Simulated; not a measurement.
An input meant for the cluster MoO4H2⁻ (charge -1, doublet).

```yaml
crystal:
  periodic: [false, false, false]
  atoms:
    - {symbol: Mo, position_ang: [-0.097842, -0.144159, 0.174817]}
    - {symbol: O, position_ang: [-0.944391, -1.599927, 0.211431]}
    - {symbol: O, position_ang: [-0.232602, 0.762220, 1.836001]}
    - {symbol: O, position_ang: [1.100695, 0.275291, 1.643293]}
    - {symbol: O, position_ang: [-0.363060, 0.892210, -1.361790]}
    - {symbol: H, position_ang: [-0.825748, 0.638512, -2.183600]}
    - {symbol: H, position_ang: [1.362957, -0.824147, -0.320162]}
basis:
  gaussian: {orbitals: def2-TZVP}
total_charge: -1
magnetization: {spin_polarized: true, initial_magnetization: 1}
hamiltonian: {xc: {name: B97}}
scf: {max_iter: 3}
output: {forces: true}
```

```sh
$ dft run in.yaml --threads 2 --pin off --events-out ev --progress --plain --max-ram 4352MiB
```

Shortened log:

```
Error: invalid value for `basis.gaussian`: such a run doesn't read scf.max_iter; remove what it names
```

In this input the input holds a key that doesn't belong there. The input was rejected before any iteration.

Timing: the calculation behind this (7 atoms in its input) lasted 0.05 s of wall time on 2 threads of Arm Neoverse V1. The host was shared, so the time is rough. The program was a development build.
